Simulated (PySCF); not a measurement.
# How methods differ on the ionisation energy of Bk⁸⁹⁺

Bk⁸⁹⁺ [He] 2s2 2p4 [2p1/2^2 2p3/2^2, M_J = 2] → Bk⁹⁰⁺ [He] 2s2 2p3 [2p1/2^2 2p3/2^1, M_J = 3/2], as a difference of total energies. Calculation: PySCF 2.14, in an uncontracted even-tempered set (16 s from 92 bohr⁻², ratio 2.4; 14 p from 120 bohr⁻², ratio 2.4; 5 d from 390 bohr⁻², ratio 2.6; 4 f from 590 bohr⁻², ratio 2.6); the two-component X2C-1e Hamiltonian. Correlated levels: nothing frozen; the 26 highest virtual spinors dropped. "Screened" scales the spin-orbit matrix elements by Boettger's factors to mimic the two-electron term; Breit and QED terms are absent.

| method | ionisation energy (eV) |
| --- | --- |
| GHF (spin-free) | 30633.5 |
| GMP2 (spin-free) | 30635.5 |
| GHF (screened spin-orbit) | 29363.3 |
| GMP2 (screened spin-orbit) | 29364.1 |

For this ion Breit and QED terms and the two-electron picture change, all absent here, outweigh the correlation shift from GHF to GMP2.

The spin-free rows relax to the high-spin LS determinant and lack the spin-orbit shift.

The labels give the starting determinants; with spin-orbit coupling the two ends relaxed to ⟨J²⟩ = 6.00, ⟨L²⟩ = 3.38, ⟨S²⟩ = 1.40 and ⟨J²⟩ = 3.75, ⟨L²⟩ = 2.67, ⟨S²⟩ = 1.46.

For comparison: 29300 ± 300 eV (theoretical estimate listed by NIST; NIST Atomic Spectra Database, ionization energies).
